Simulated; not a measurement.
Reactions of `NCBCl`.

Gas-phase electronic energies from the program, PBE0-D4/def2-TZVP geometries. CBS: MP2 limit from def2 TZ/QZ plus the TZ coupled-cluster correction, frozen cores. This one scheme is used for every species, atoms too. DFT in def2-TZVPP. No spin–orbit coupling; open shells (•) take unrestricted orbitals. Spin–orbit coupling would lower the free atoms: a little for B, C, Cl. Elements past krypton have def2 core potentials. Bonds to Br, Te are less sure, by a few kJ/mol each and by 10 to 20 or more in all where they break to atoms, as the def2 sets lack core-valence functions. Scalar relativity is left out up to krypton. Each species was taken in one conformer, which may not be the lowest.

```csv
reaction,CCSD(T)/CBS(def2) (kJ/mol)
`NCBCl` + `NCN` → `NCNCN` + `BCl`,?
`NCBCl` + `C=CF` → `NCB/C=C/F` + HCl,?
`NCBCl` → B• + C• + Cl• + 5 H• + N•,?
`NCBCl` + CH₃OH → `COBCN` + HCl,-45
`NCBCl` + HBr → `NCBBr` + HCl,5
`NCBCl` → `CNBCl`,-141
`NCBCl` + H₂Te → `ClB[TeH]` + CH₃NH₂,-57
`NCBCl` + HCl → `ClBCl` + CH₃NH₂,-80
`NCBCl` + H–F → `NCBF` + HCl,-42
`NCBCl` + H₂O → `NCBO` + HCl,-52
```

Task: Fill in the missing values. (Estimate.)

Result: The calculation gave: `NCBCl` + `NCN` → `NCNCN` + `BCl`: +54.6 kJ/mol; `NCBCl` + `C=CF` → `NCB/C=C/F` + HCl: +68.1 kJ/mol; `NCBCl` → B• + C• + Cl• + 5 H• + N•: +3214.3 kJ/mol.

Largest T1 diagnostic: 0.014, for B•.

Wall-clock times of runs on species here (2 to 14 atoms): PBE0-D4/def2-TZVPP single point (20 runs), 0.15 to 3.2 s each; PBE0-D4/def2-TZVP vibrational analysis (16 runs), 0.8 s to 3.4 min each. They ran on 2 to 4 threads of various AMD EPYC and Arm Neoverse processors (where recorded). Some hosts were shared, and the program was a development build.
